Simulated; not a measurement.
`CN(C)C#CC#CC#CC#CC#CC#CC#CC#N`. Charge 0, multiplicity 1. Geometry PBE-D4/def2-SVP; atoms count from 1.

```csv
atom,x (Å),y (Å),z (Å)
C1,2.144,0.480,7.295
N2,1.904,-0.683,6.442
C3,2.065,-2.001,7.055
C4,1.542,-0.550,5.186
C5,1.197,-0.424,3.988
C6,0.825,-0.289,2.713
C7,0.473,-0.161,1.508
C8,0.101,-0.027,0.241
C9,-0.255,0.101,-0.966
C10,-0.630,0.235,-2.230
C11,-0.989,0.364,-3.437
C12,-1.367,0.498,-4.700
C13,-1.729,0.626,-5.904
C14,-2.111,0.760,-7.170
C15,-2.473,0.888,-8.370
C16,-2.858,1.023,-9.642
C17,-3.218,1.150,-10.833
C18,-3.611,1.287,-12.126
N19,-3.953,1.407,-13.254
H20,1.440,0.483,8.155
H21,2.000,1.405,6.708
H22,3.183,0.461,7.691
H23,3.100,-2.124,7.441
H24,1.356,-2.124,7.903
H25,1.865,-2.786,6.304
```

Single mean-field runs in def2-TZVP are fitted with def2-universal-jkfit.

(1) Estimate the Mulliken populations from the PBE0/def2-TZVP orbitals of the program.

(2) And the Mayer bond orders between heavy atoms (over 0.3)?

Results:

(1) 
| atom | charge (e) |
| --- | --- |
| C1 | -0.30 |
| N2 | -0.01 |
| C3 | -0.30 |
| C4 | 0.03 |
| C5 | -0.13 |
| C6 | 0.00 |
| C7 | -0.07 |
| C8 | 0.01 |
| C9 | -0.03 |
| C10 | 0.00 |
| C11 | -0.03 |
| C12 | -0.01 |
| C13 | -0.04 |
| C14 | 0.00 |
| C15 | -0.01 |
| C16 | 0.06 |
| C17 | 0.11 |
| C18 | -0.18 |
| N19 | -0.01 |
| H20 | 0.14 |
| H21 | 0.17 |
| H22 | 0.14 |
| H23 | 0.14 |
| H24 | 0.14 |
| H25 | 0.17 |
Mulliken values depend strongly on the basis.

(2) C1–N2 0.93 (1.46 Å); N2–C3 0.93 (1.46 Å); N2–C4 1.36 (1.31 Å); C4–C5 2.33 (1.25 Å); C5–C6 1.60 (1.34 Å); C6–C7 2.38 (1.26 Å); C7–C8 1.52 (1.33 Å); C8–C9 2.33 (1.27 Å); C9–C10 1.55 (1.33 Å); C10–C11 2.31 (1.27 Å); C11–C12 1.55 (1.33 Å); C12–C13 2.35 (1.26 Å); C13–C14 1.54 (1.33 Å); C14–C15 2.37 (1.26 Å); C15–C16 1.47 (1.34 Å); C16–C17 2.48 (1.25 Å); C17–C18 1.20 (1.36 Å); C18–N19 2.88 (1.18 Å).
